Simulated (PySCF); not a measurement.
Geometry:
| atom | x (Å) | y (Å) | z (Å) |
| --- | --- | --- | --- |
| Ga1 | 0.800 | 1.593 | -0.525 |
| H2 | 1.513 | 2.933 | -0.899 |
| N3 | 1.610 | -0.031 | -0.819 |
| C4 | 2.899 | -0.063 | -1.497 |
| Ga5 | 0.862 | -1.619 | -0.269 |
| H6 | 1.628 | -2.972 | -0.435 |
| N7 | -0.791 | -1.550 | 0.535 |
| C8 | -1.418 | -2.795 | 0.958 |
| Ga9 | -1.663 | 0.037 | 0.851 |
| H10 | -3.021 | 0.072 | 1.625 |
| N11 | -0.855 | 1.585 | 0.274 |
| C12 | -1.546 | 2.851 | 0.477 |
| H13 | 2.803 | -0.169 | -2.594 |
| H14 | 3.482 | 0.858 | -1.320 |
| H15 | 3.528 | -0.903 | -1.153 |
| H16 | -0.674 | -3.553 | 1.262 |
| H17 | -2.085 | -2.648 | 1.825 |
| H18 | -2.031 | -3.257 | 0.162 |
| H19 | -0.841 | 3.693 | 0.598 |
| H20 | -2.177 | 2.839 | 1.382 |
| H21 | -2.210 | 3.116 | -0.368 |

Geometry: PBE0-D3(BJ)/def2-SVP; GIAO shifts from PySCF, gas phase, non-relativistic, averaged over equivalent atoms.

At PBE/pcSseg-1 (pcSseg-2 on Ga) (351 basis functions, 2.2 min wall time (4.6 min CPU) on 2 threads of an Intel Xeon Platinum 8259CL, shared host):
```csv
atoms,δ (ppm)
Ga1/Ga5/Ga9,485.7
H2/H6/H10,5.89
H13/H14/H15/H16/H17/H18/H19/H20/H21,3.44
N3/N7/N11,130.2
C4/C8/C12,40.3
```

References, each an isolated molecule treated in the same way: [Ga(H2O)6]3+ for 71Ga (σref 1747.17); 1H (σref 31.20), 13C (σref 180.03) against TMS; 15N (σref 265.06) against NH3.

Problem. What do these become at B3LYP/pcSseg-1 (pcSseg-2 on Ga)?

Solution. 
```json
{"atoms": "Ga1/Ga5/Ga9", "δ at B3LYP/pcSseg-1 (pcSseg-2 on Ga)": "502.1", "change": "+16.4"}
{"atoms": "H2/H6/H10", "δ at B3LYP/pcSseg-1 (pcSseg-2 on Ga)": "5.60", "change": "-0.29"}
{"atoms": "H13/H14/H15/H16/H17/H18/H19/H20/H21", "δ at B3LYP/pcSseg-1 (pcSseg-2 on Ga)": "3.32", "change": "-0.12"}
{"atoms": "N3/N7/N11", "δ at B3LYP/pcSseg-1 (pcSseg-2 on Ga)": "120.3", "change": "-9.9"}
{"atoms": "C4/C8/C12", "δ at B3LYP/pcSseg-1 (pcSseg-2 on Ga)": "39.6", "change": "-0.7"}
```

Shifts are taken against calculated references (same method and geometry level): [Ga(H2O)6]3+ for 71Ga (1798.95 ppm); 1H (31.38 ppm) and 13C (179.24 ppm) vs TMS; 15N (263.54 ppm) vs NH3.

The largest change is at Ga1/Ga5/Ga9 (Ga bonded to 2 N, H). Cost: 351 basis functions.

Relativistic effects, spin–orbit coupling among them, are left out; they matter for Ga and for the light atoms bonded to it. Experimental scales use liquid or dissolved standards, which lie at an offset from isolated NH3 (liquid NH3: subtract about 20 ppm).
